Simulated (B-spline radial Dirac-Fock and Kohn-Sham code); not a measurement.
**Photoemission from Ac³⁺ at 2110 eV, detector at θ = 45°, φ = 0°**

System: Ac³⁺ in the configuration [Xe] 4f14 5d10 6s2 6p6. The computed values come from a radial finite-basis atomic code: Dirac-Hartree-Slater photoionisation with a Latter tail; cross sections with all multipoles, angular parameters from the dipole term and its interference with E2. Thresholds are orbital energies of the model. For linearly polarised light dσ/dΩ = σ/(4π) [1 + β P₂(cos θ) + (δ + γ cos²θ) sin θ cos φ], with θ from the polarisation vector and φ the angle between the beam and the projection of the electron momentum on the plane normal to the polarisation. The dipole factor is 1 + βP₂ and the non-dipole term is the rest of the bracket. Open shells are filled statistically over j.

The run's input, task.json:

```json
{"items": [{
  "Z": 89,
  "q": 3,
  "cfg": [[1, 0, 2], [2, 0, 2], [2, 1, 6], [3, 0, 2], [3, 1, 6], [3, 2, 10], [4, 0, 2], [4, 1, 6], [4, 2, 10], [4, 3, 14], [5, 0, 2], [5, 1, 6], [5, 2, 10], [6, 0, 2], [6, 1, 6]],
  "A": 227,
  "rrms": 5.6697,
  "do": "xps",
  "hv": [76.2, 80, 81.8, 91.5, 92.3, 263.0, 292.0, 300, 346.0, 364.0, 373.0, 400, 436.0, 471.0, 475.0, 600, 807.0, 915.0, 1000, 1020.0, 1253.6, 1510.0, 2000, 2110.0, 3120.0, 4790.0, 7610.0, 8047.8, 9090.0, 13500.0]
}]}
```

Command: `python xray2_run.py task.json out`

| subshell | threshold (eV) | σ (kb) | β | γ | δ | dipole factor | non-dipole term | dσ/dΩ (kb/sr) |
| --- | --- | --- | --- | --- | --- | --- | --- | --- |
| 4s | 1273.1 | 17.9 | 1.71 | 0.85 | 0.001 | 1.426 | +0.301 | 2.46 |
| 4p1/2 | 1128.5 | 19.9 | 1.35 | 0.64 | 0.025 | 1.337 | +0.243 | 2.50 |
| 4p3/2 | 934.6 | 61.7 | 1.34 | 0.32 | 0.012 | 1.334 | +0.123 | 7.16 |
| 4d3/2 | 698.7 | 84.4 | 1.10 | -0.03 | 0.008 | 1.275 | -0.004 | 8.54 |
| 4d5/2 | 662.4 | 122 | 1.25 | -0.05 | 0.008 | 1.311 | -0.012 | 12.6 |
| 4f5/2 | 351.7 | 85.2 | 1.05 | 0.24 | 0.091 | 1.263 | +0.148 | 9.57 |
| 4f7/2 | 342.4 | 107 | 1.05 | 0.26 | 0.091 | 1.262 | +0.155 | 12.1 |
| 5s | 297.3 | 5.48 | 1.77 | 0.56 | -0.001 | 1.442 | +0.195 | 0.714 |
| 5p1/2 | 242.0 | 5.71 | 1.61 | 0.37 | -0.008 | 1.402 | +0.125 | 0.694 |
| 5p3/2 | 197.6 | 15.2 | 1.53 | 0.17 | -0.004 | 1.384 | +0.055 | 1.74 |
| 5d3/2 | 115.7 | 15.1 | 1.29 | -0.04 | 0.008 | 1.323 | -0.009 | 1.58 |
| 5d5/2 | 109.2 | 21.4 | 1.38 | -0.04 | 0.009 | 1.346 | -0.009 | 2.28 |
| 6s | 67.71 | 1.18 | 1.78 | 0.50 | -0.001 | 1.444 | +0.176 | 0.152 |
| 6p1/2 | 51.60 | 1.06 | 1.64 | 0.32 | -0.009 | 1.411 | +0.105 | 0.128 |
| 6p3/2 | 43.90 | 2.64 | 1.56 | 0.14 | -0.005 | 1.391 | +0.045 | 0.301 |
